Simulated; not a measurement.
All-electron atom: Ra in [Rn] 7s2. All-electron calculation, scalar-relativistic Kohn-Sham, LDA (Slater exchange, VWN5 correlation), spin-polarised, spherical densities, finite nucleus; Fermi nuclear charge, rms radius 5.7211 fm. Program: a radial shooting solver on a logarithmic mesh with Libxc functionals.

Unscreened Slater integrals over Kohn-Sham orbitals (hartree). They are taken over the spin-up orbitals.

| integral | value |
|---|---|
| F0(7s,7s) | 0.19268 |
| F0(7s,6p) | 0.23806 |
| G1(7s,6p) | 0.023105 |
| F0(7s,6s) | 0.24343 |
| G0(7s,6s) | 0.0091076 |
| F0(7s,5d) | 0.25178 |
| G2(7s,5d) | 0.0080432 |
| F0(6p,6p) | 0.42992 |
| F2(6p,6p) | 0.23358 |
| F0(6p,6s) | 0.47290 |
| G1(6p,6s) | 0.29284 |
| F0(6p,5d) | 0.52803 |
| F2(6p,5d) | 0.17207 |
| G1(6p,5d) | 0.054788 |
| G3(6p,5d) | 0.050611 |
| F0(6s,6s) | 0.53801 |
| F0(6s,5d) | 0.63471 |
| G2(6s,5d) | 0.11629 |
| F0(5d,5d) | 0.90321 |
| F2(5d,5d) | 0.47798 |
| F4(5d,5d) | 0.32385 |

The calculation behind this took 0.33 s of wall time on one thread (processor not recorded).
